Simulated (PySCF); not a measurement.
The vertical singlet excitations below were computed for one of the candidates. Level of theory: PySCF, TDDFT PBE0/def2-SVPD, vertical, gas phase, core orbitals frozen in the response. Geometries: GFN2-xTB, one conformer each.

| state | ν̃ (cm⁻¹) | f | main configurations (H = HOMO, L = LUMO) |
| --- | --- | --- | --- |
| S1 | 35350 | 0.023 | H-1→L (99%) |
| S2 | 35690 | 0.011 | H→L+1 (63%), H-3→L (36%) |
| S3 | 36060 | 0.208 | H→L (93%) |
| S4 | 37050 | 0.0000 | H-2→L (99%) |
| S5 | 40390 | 0.0000 | H-1→L+1 (98%) |
| S6 | 41820 | 0.0000 | H-4→L (98%) |
| S7 | 43100 | 0.0000 | H-2→L+1 (100%) |
| S8 | 44800 | 0.184 | H-3→L (61%), H→L+1 (32%) |

Orbital energies (eV): HOMO-3 -8.34, HOMO-2 -8.17, HOMO-1 -7.91, HOMO -7.06, LUMO -2.35, LUMO+1 -1.41, LUMO+2 0.80.

Problem. Which candidate is it?
A. `p1ccpcc1`
B. `C=CCC=C1C=C1`
C. `C#CC=C1CCC1`

Solution. A. Its S1 lies at 4.38 eV; the nearest of the others has S1 at 4.12 eV. S1 is HOMO-1→LUMO (99%). Löwdin shares by element: HOMO phosphorus 51%, carbon 23% or more (atoms not listed hold the other 26%); LUMO phosphorus 59%, carbon 20% or more (atoms not listed hold the other 21%). At the same level the other candidates give, for their lowest levels:
- `C=CCC=C1C=C1`: 4.12 eV (f 0.011); 5.49 eV (f 0.140); 5.76 eV (f 0.002); 5.85 eV (f 0.006); 6.19 eV (f 0.002); T1 3.10 eV; HOMO -5.92, LUMO -0.66 eV
- `C#CC=C1CCC1`: 5.42 eV (f 0.399); 5.47 eV (f 0.000); 6.00 eV (f 0.000); 6.39 eV (f 0.004); 6.88 eV (f 0.000); T1 3.31 eV; HOMO -6.59, LUMO -0.70 eV
Triplets come from the Tamm–Dancoff approximation.

Timing: 3 timed runs behind this (TDDFT PBE0/def2-SVPD; inputs of 10 to 15 atoms) needed 27 to 69 s of wall time each, on one thread of Arm Neoverse N1 or Arm Neoverse V1 (where recorded). Some hosts were shared with other jobs, which can slow a run.
